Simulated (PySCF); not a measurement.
Po⁺: excitation energy

Po⁺ [Xe] 4f14 5d10 6s2 6p3 (4S) → Po⁺ [Xe] 4f14 5d10 6s1 6p4 (4P), as a difference of total energies. Computed with PySCF 2.14 in aug-cc-pVTZ-DK3, with the spin-free X2C one-electron Hamiltonian (Gaussian nucleus). Correlated levels: valence: [Xe] 4f14 5d10 frozen. The calculations carry no spin-orbit coupling.

| method | excitation energy (eV) |
| --- | --- |
| UHF | 11.460 |
| MP2 (valence) | 11.321 |
| SCS-MP2 (valence) | 11.289 |
| CCSD (valence) | 10.576 |
| CCSD(T) (valence) | 9.990 |

Task: How much does correlation contribute at CCSD(T) (valence)?

Result: 9.990 − (11.460) = -1.470 eV, measured against UHF.

Spin-orbit coupling is strong in these open shells (close to jj coupling). The scalar numbers leave it out and a first-order estimate fails, so it can dominate the gap to the real levels.

The coupled-cluster amplitudes are large for the upper state (T1 above 0.03 or a double amplitude above 0.15), so a single reference is strained.
